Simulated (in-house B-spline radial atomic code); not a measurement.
The outermost shell (largest non-relativistic mean radius) with and without relativity; Dirac values are averaged over j. Computed with an all-electron radial atomic-structure program (B-spline basis): non-relativistic Hartree-Fock and Dirac-Hartree-Fock, averages of the configuration (point nuclei without relativity, finite nuclei with it).

| ion | configuration | outermost shell | radius non-relativistic (bohr) | radius Dirac (bohr) | radius change (%) | level non-relativistic (eV) | level Dirac (eV) | spin-orbit splitting (eV) |
| --- | --- | --- | --- | --- | --- | --- | --- | --- |
| Au+ | [Xe] 4f14 5d10 | 5d | 1.5251 | 1.553 | 1.8276 | -21.788 | -20.849 | 1.7613 |
| Hg+ | [Xe] 4f14 5d10 6s1 | 6s | 3.0007 | 2.6127 | -12.931 | -14.558 | -17.384 | - |
| Tl+ | [Xe] 4f14 5d10 6s2 | 6s | 2.8097 | 2.472 | -12.02 | -15.942 | -18.763 | - |
| Pb+ | [Xe] 4f14 5d10 6s2 6p1 | 6p | 3.1439 | 3.0383 | -3.3584 | -13.209 | -13.402 | 1.758 |
| Bi+ | [Xe] 4f14 5d10 6s2 6p2 | ? | ? | ? | ? | ? | ? | ? |
| Po+ | [Xe] 4f14 5d10 6s2 6p3 | 6p | 2.7169 | 2.6278 | -3.2804 | -16.544 | -16.853 | 2.9778 |
| At+ | [Xe] 4f14 5d10 6s2 6p4 | 6p | 2.5585 | 2.4749 | -3.2704 | -18.215 | -18.592 | 3.6792 |
| Rn+ | [Xe] 4f14 5d10 6s2 6p5 | 6p | 2.4235 | 2.3442 | -3.2744 | -19.903 | -20.354 | 4.4458 |
| Fr+ | [Xe] 4f14 5d10 6s2 6p6 | 6p | 2.3072 | 2.2313 | -3.287 | -21.613 | -22.146 | 5.2819 |
| Ra+ | [Rn] 7s1 | ? | ? | ? | ? | ? | ? | ? |
| Ac+ | [Rn] 7s2 | 7s | 4.521 | 4.1095 | -9.1009 | -9.679 | -10.698 | - |
| Th+ | [Rn] 6d1 7s2 | 7s | 4.3245 | 3.8783 | -10.317 | -10.187 | -11.531 | - |
| Pa+ | [Rn] 5f2 7s2 | 7s | 4.3992 | 3.9416 | -10.401 | -9.950 | -11.175 | - |
| U+ | [Rn] 5f3 7s2 | ? | ? | ? | ? | ? | ? | ? |
| Np+ | [Rn] 5f4 6d1 7s1 | 7s | 4.5001 | 3.8993 | -13.35 | -9.569 | -11.254 | - |

(1) Fill in the row of Bi+.

(2) Fill in the row of Ra+.

(3) Fill in the row of U+.

(4) Which member changes most?

## Answers

(1) outermost shell: 6p; radius non-relativistic (bohr): 2.9073; radius Dirac (bohr): 2.8111; radius change (%): -3.3081; level non-relativistic (eV): -14.879; level Dirac (eV): -15.128; spin-orbit splitting (eV): 2.3384.

(2) outermost shell: 7s; radius non-relativistic (bohr): 4.9891; radius Dirac (bohr): 4.5165; radius change (%): -9.4733; level non-relativistic (eV): -8.565; level Dirac (eV): -9.4937.

(3) outermost shell: 7s; radius non-relativistic (bohr): 4.3474; radius Dirac (bohr): 3.8741; radius change (%): -10.886; level non-relativistic (eV): -10.069; level Dirac (eV): -11.374.

(4) Neptunium (Np+): its 7s shell contracts by 13.3 %.

Cost: 30 timed runs behind this took 0.1 to 3 s of wall time each (median 0.98 s), on one thread (processor not recorded).
